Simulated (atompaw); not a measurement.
## PBEsol PAW (atompaw) dataset for mercury, scalar-relativistic all-electron reference.

mercury, PAW, made with atompaw 4.2.0.5 (PBEsol, scalar-relativistic). Core [Kr] 4d10, reference 4f14 5s2 5p6 5d10 6s2 6p0. Waves: 5s (bound): rc 1.50 bohr; 6s (bound): rc 1.85 bohr; 5p (bound): rc 1.70 bohr; 6p (bound, empty): rc 1.45 bohr; 5d (bound): rc 1.85 bohr; 5d channel at 0.15 Ry: rc 1.85 bohr; 4f (bound): rc 0.50 bohr; 4f channel at -2.3 Ry: rc 0.50 bohr. Local part: bessel scheme, radius 1.60 bohr. Core correction: smooth core density matched at 1.00 bohr. Augmentation charge: besselshape compensation charge, radius 1.65 bohr; PAW radius 1.85 bohr; waves and projectors: custom polynom vanderbiltortho.

All-electron outer shells of the reference configuration (PBEsol, scalar-relativistic, ld1.x):

```
shell  level (eV)  outermost node (bohr)  outermost maximum (bohr)
   4p     -576.42                   0.22                      0.39
   4d     -348.59                   0.20                      0.40
   5s     -118.25                   0.47                      0.82
   4f      -95.96                      –                      0.37
   5p      -66.53                   0.51                      0.93
   5d       -9.88                   0.55                      1.17
   6s       -6.87                   1.08                      2.21
   6p       -0.99                   1.28                      3.26
```

**Question.** Is the overlap operator S = 1 + Σ q|β⟩⟨β| positive definite (Bessel basis up to 400 Ry)?

**Answer.** Yes: its lowest eigenvalue is 0.58 (s channel).

A Bessel basis up to 400 Ry misses an occupied level by 0.11 Ry, so cutoffs and ghosts were not judged.

Time and hardware: the atompaw run behind this needed 14 s on one thread (processor not recorded).
